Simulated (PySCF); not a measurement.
Work out the structure from these simulated measurements.

Elements present: C, H, N, O and Si. Monoisotopic mass: 149.0328 u.

| Property | Result |
| --- | --- |
| Dipole | 3.29 D [PBE0/pcSseg-1] |
| 13C NMR | chemical shifts (computed TMS as zero) by class: 181.2 (1 C), 31.9 (1 C), 20.9 (1 C) ppm [GIAO PBE0/pcSseg-1] |
| Rotational structure | rotational constants A, B, C: 3.726, 0.705, 0.606 GHz [GFN2-xTB] |
| 1H NMR | chemical shifts (computed TMS as zero) by class: 5.18 (3 H), 5.08 (2 H), 2.93 (3 H), 2.06 (3 H) ppm [GIAO PBE0/pcSseg-1] |
| NMR, other nuclei | isotropic shieldings of nuclei other than C and H, by class: 134 (1 N), -75 (1 O), 300 (1 O), 394 (1 Si), 407 (1 Si) ppm [GIAO PBE0/pcSseg-1] |

Gas-phase values; electronic properties from PySCF, density fitting. Levels stand in brackets. Geometry: GFN2-xTB, one conformer, isolated molecule. GFN2-xTB frequencies show an imaginary mode (144i cm⁻¹), so this geometry is no minimum at that level. NMR classes are plain means over equivalent atoms (diastereotopic ones count apart unless rotation or inversion swaps them), as if these changed places fast.

Task: Which formula fits the mass and the elements?

Result: C3H11NO2Si2 (calculated 149.0328). No other formula that holds each of these elements comes within 0.0003 u with a fitting electron parity and a possible valence count.

Task: Propose a structure and show how it fits.

Result: Numbering: `[CH3:1][C:2](=[O:3])[N:4]([CH3:5])[SiH2:6][O:7][SiH3:8]`. Its formula, C3H11NO2Si2, gives 1 degree of unsaturation: 0 rings and 1 π bond in the structure found. 3 carbons fall into 3 classes; from least to most shielded: amide carbonyl carbon [C2] (181.2 ppm), N-methyl carbon [C5] (31.9 ppm), methyl carbon next to a carbonyl [C1] (20.9 ppm). Hydrogen classes from least to most shielded: 3 H on an oxygen-bound silicon, Si8 (5.18 ppm), 2 H on an oxygen-bound silicon, Si6 (5.08 ppm), 3 H on an N-methyl carbon, C5 (2.93 ppm), 3 H on a methyl carbon next to a carbonyl, C1 (2.06 ppm). The other shieldings belong to: 134 ppm, amide nitrogen [N4]; -75 ppm, amide oxygen [O3]; 300 ppm, siloxane oxygen [O7]; 394 ppm, oxygen-bound silicon [Si8]; 407 ppm, oxygen-bound silicon [Si6]. The optimised geometry has point group Cs and is an asymmetric top. Structure: `CC(=O)N(C)[SiH2]O[SiH3]`. Computed isomers that give other values at the same levels: `C=CCO[Si@H](N)O[SiH3]` (13C chemical shifts (computed TMS as zero) by class: 149.0 (1 C), 117.9 (1 C), 66.3 (1 C) ppm); `CC(=O)O[SiH2]CN[SiH3]` (13C chemical shifts (computed TMS as zero) by class: 176.8 (1 C), 32.4 (1 C), 23.9 (1 C) ppm); `COC[SiH2]N([SiH3])C=O` (13C chemical shifts (computed TMS as zero) by class: 174.1 (1 C), 66.2 (1 C), 63.7 (1 C) ppm). The assignments are read from this structure; whether some other isomer fits the data as well wasn't checked.

The values belong to the conformer `[CH3:1][C:2](=[O:3])[N:4]([CH3:5])[SiH2:6][O:7][SiH3:8]`: C1–C2–N4–C5 0°, C2–N4–Si6–O7 180°, N4–Si6–O7–Si8 180°.

Cost: 4 timed runs behind this (PBE0/pcSseg-1 NMR shielding; inputs of 19 atoms) took 37 to 83 s of wall time each, on one thread of Arm Neoverse N1 or Arm Neoverse V1. The hosts were shared with other jobs, which can slow a run.
